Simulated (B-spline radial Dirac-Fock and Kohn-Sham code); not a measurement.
Calculated with an atomic code on a B-spline grid, using Dirac-Fock orbitals of the configuration average with a finite nucleus.

**Question.** This computed X-ray form factor belongs to an atom or ion in its tabulated ground configuration. Which?

```
sin θ/λ (Å⁻¹)      f₀
         0.27  59.402
         0.34  57.962
         0.51  53.502
         0.76  45.543
         1.14  33.707
         1.71  21.781
         2.56  14.591
         3.13  12.247
         7.06   4.625
```

**Answer.** Am³³⁺, with 62 electrons in [Kr] 4d10 4f14 5s2. f₀ tends to the number of electrons as s goes to zero, which the first rows give only roughly, and the rate of fall reflects the nuclear charge, 95.
